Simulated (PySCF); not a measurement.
Constitutional and geometric isomers with formula C3H6Si. Gas-phase values, no solvent. One relaxed conformer stands for each flexible species; it need not be the lowest. Strings in code marks are SMILES.

Quantity: electronic energy of isomers of C3H6Si relative to `C1=C[SiH2]C1`, in kcal/mol.

A: `CC1=C[SiH2]1`
B: `C=CC=[SiH2]` (C–C–C–Si torsion 180°)
C: `C#CC[SiH3]`

Q: Order them by electronic energy of isomers of C3H6Si relative to `C1=C[SiH2]C1` (lowest first) at the level PBE-D3(BJ)/def2-TZVP (PySCF).

A: A (14.3 kcal/mol), B (18.0 kcal/mol), C (19.6 kcal/mol)
